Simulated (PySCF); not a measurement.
Level of theory: PySCF with PBE-D3(BJ)/def2-TZVP // PBE0-D3(BJ)/def2-TZVP. All species are isolated molecules in the gas phase. Delta-SCF ions had no search for a lower state. Excitations are Tamm–Dancoff values on a coarser integration grid. The basis has no diffuse functions, so Rydberg states are missing or too high.

Reference species (SMILES): `C/C=[SiH]/C` (neutral, multiplicity 1).

The T1 excitation (TDA) is 2.70 eV, the vertical ionisation energy (Delta-SCF) is 7.78 eV and the LUMO is -1.33 eV. The S1 excitation (TDA) is 5.08 eV.

Changed species: `C1C[SiH2]C1`.

Question: Predict the effect on the T1 excitation (TDA), vertical ionisation energy (Delta-SCF), LUMO and S1 excitation (TDA).

Answer: the T1 excitation (TDA) rises by 3.30 eV, to 6.00 eV; the vertical ionisation energy (Delta-SCF) increases by 1.81 eV, to 9.59 eV; the LUMO goes up by 0.97 eV, to -0.36 eV; the S1 excitation (TDA) rises by 1.26 eV, to 6.34 eV.
